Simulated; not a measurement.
Reactions of CH$_{6}$FGeN (`[NH2][GeH2][CH2]F`).

Computed with an electronic-structure code on PBE0-D4/def2-TZVP structures; ΔE is electronic, products minus reactants. CCSD(T)/CBS adds triple-zeta CCSD(T) − MP2 to the extrapolated MP2 energy (def2 sets, frozen cores). This one scheme is used for every species. Functionals use def2-TZVPP. For Ge outer-core shells are correlated without core-valence functions, which leaves a few kJ/mol of doubt a bond. Scalar relativity is left out up to krypton. Each species was taken in one conformer, which may not be the lowest.

| reaction | PBE-D4 (eV) | ωB97X-V (eV) | HF/CBS(def2) (eV) | CCSD(T)/CBS(def2) (eV) |
| --- | --- | --- | --- | --- |
| `[NH2][GeH2][CH2]F` + `[NH2][GeH2][S]CF` → `[NH2][GeH2][S][GeH2][NH2]` + `FCCF` | -1.14 | -1.18 | -1.29 | -1.21 |
| `[NH2][GeH2][CH2]F` + H–F → `[NH2][GeH2][F]` + `CF` | -1.04 | -1.17 | -1.42 | -1.06 |
| `[NH2][GeH2][CH2]F` + `BC[SiH2]CF` → `B[CH2][GeH2][NH2]` + `FC[SiH2]CF` | 0.00 | 0.02 | 0.06 | -0.01 |
| `[NH2][GeH2][CH2]F` + H₂S → `F[CH2][GeH2][SH]` + NH₃ | -0.56 | -0.48 | -0.43 | -0.49 |
| `[NH2][GeH2][CH2]F` + `FCS` → `[NH2][GeH2][S]CF` + `CF` | -0.90 | -0.87 | -0.89 | -0.89 |
| `[NH2][GeH2][CH2]F` + `OCS` → `FCOCS` + `[NH2][GeH3]` | 0.05 | 0.01 | -0.07 | 0.09 |
| `[NH2][GeH2][CH2]F` + HCl → `F[CH2][GeH2][Cl]` + NH₃ | -0.78 | -0.76 | -0.83 | -0.73 |

Largest T1 diagnostic: 0.012, for `FCOCS`.

Wall times of runs on species here (2 to 13 atoms): PBE-D4/def2-TZVPP single point (19 runs), 0.2 to 4.6 s each on 2 to 4 threads, plus one NVIDIA H100 GPU for one of the runs; PBE0-D4/def2-TZVP vibrational analysis (13 runs), 1.2 s to 2.5 min each on 2 to 4 threads. They ran on various AMD EPYC, Arm Neoverse and Intel Xeon processors (where recorded). Some hosts and some GPUs were shared with other jobs. The program was a development build.
